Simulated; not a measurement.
Consider the redistribution: `[OH][Ge]([OH])([OH])[Cl]` + `[CH3][Sb]([CH3])[SiH3]` → `[OH][Ge]([OH])([SiH3])[Cl]` + `[CH3][Sb]([CH3])[OH]`.

Program: an electronic-structure code. Geometries: PBE0-D4/def2-TZVP. ΔE: electronic, gas phase. CBS: MP2 limit from def2 TZ/QZ plus the TZ coupled-cluster correction, frozen cores. Elements past krypton have def2 core potentials. For Ge, Sb outer-core shells are correlated without core-valence functions, which leaves a few kJ/mol of doubt a bond. Scalar relativity is left out up to krypton. Each species was taken in one conformer, which may not be the lowest.

`[OH][Ge]([OH])([OH])[Cl]`:

Z-matrix (Å, degrees):
```
Ge
O 1 1.746
O 1 1.746 2 109.1
O 1 1.746 2 109.1 3 119.1
Cl 1 2.147 2 109.8 3 -120.5
H 2 0.961 1 113.1 3 173.5
H 3 0.961 1 113.1 2 -66.1
H 4 0.961 1 113.1 2 175.6
```

`[CH3][Sb]([CH3])[SiH3]`:

Z-matrix (Å, degrees):
```
C
Sb 1 2.166
H 1 1.090 2 110.7
H 1 1.090 2 108.6 3 120.3
H 1 1.090 2 109.5 3 -121.0
C 2 2.166 1 95.1 3 -45.6
Si 2 2.570 1 93.2 3 47.9
H 6 1.090 2 108.6 1 -74.8
H 6 1.090 2 110.7 1 45.5
H 6 1.090 2 109.5 1 166.5
H 7 1.489 2 110.7 1 72.1
H 7 1.489 2 110.7 1 -167.9
H 7 1.491 2 110.5 1 -47.9
```

`[OH][Ge]([OH])([SiH3])[Cl]`:

```xyz
10

O    -1.338   -1.549    0.217
Ge   -0.548   -0.056   -0.283
O    -1.581    1.271    0.276
Si    1.691   -0.051    0.521
Cl   -0.576    0.104   -2.450
H    -2.294   -1.507    0.117
H    -1.737    1.921   -0.414
H     2.384   -1.238   -0.032
H     1.666   -0.094    2.003
H     2.333    1.198    0.045
```

`[CH3][Sb]([CH3])[OH]`:

Cartesian coordinates in Å:
```
C -1.578 0.357 0.349
Sb 0.315 1.038 -0.390
C 1.430 -0.418 0.720
O 0.225 -0.090 -2.016
H -1.638 0.514 1.428
H -1.665 -0.708 0.127
H -2.390 0.898 -0.137
H 2.488 -0.358 0.465
H 1.310 -0.245 1.791
H 1.048 -1.406 0.462
H 0.453 0.418 -2.798
```

```csv
species,CCSD/CBS(def2) energy (Eh)
`[OH][Ge]([OH])([OH])[Cl]`,-2763.30824
`[CH3][Sb]([CH3])[SiH3]`,-610.58720
`[OH][Ge]([OH])([SiH3])[Cl]`,-2978.38841
`[CH3][Sb]([CH3])[OH]`,-395.49508
```

**Question.** Work out ΔE.

**Answer.** ΔE = (-2978.38841) + (-395.49508) − (-2763.30824) − (-610.58720) = 0.01195 Eh = +7.5 kcal/mol. CCSD(T)/CBS gives +7.4 kcal/mol.

Largest T1 diagnostic among the species: 0.013.

The D4 term adds +0.8 kcal/mol with B3LYP and +0.4 kcal/mol with PBE0; it sums over pairs of atoms, weighted by their polarisabilities, and B3LYP, whose exchange is more repulsive, gets the larger term. From PBE to PBE0 (25 % exact exchange), in def2-TZVPP and without D4, ΔE moves by +2.6 kcal/mol.

B3LYP here is the variant with VWN-RPA as its local correlation; programs differ in this.

Wall times of runs on species here (8 to 13 atoms): PBE0-D4/def2-TZVPP single point (4 runs), 2.1 to 6.5 s each on 2 to 4 threads; PBE0-D4/def2-TZVP relaxation (4 runs), 9.5 to 43 s each on 2 to 4 threads, plus one NVIDIA H100 GPU for one of the runs; CCSD(T)/def2-TZVPP single point (4 runs), 2.8 s to 9.3 min each on 2 to 4 threads, plus one NVIDIA H100 GPU for one of the runs; PBE0-D4/def2-TZVP vibrational analysis (2 runs), 3.6 to 6.4 min each on 4 threads. They ran on various AMD EPYC and Arm Neoverse processors (where recorded). Some hosts and some GPUs were shared, so the times are rough. The program was a development build.
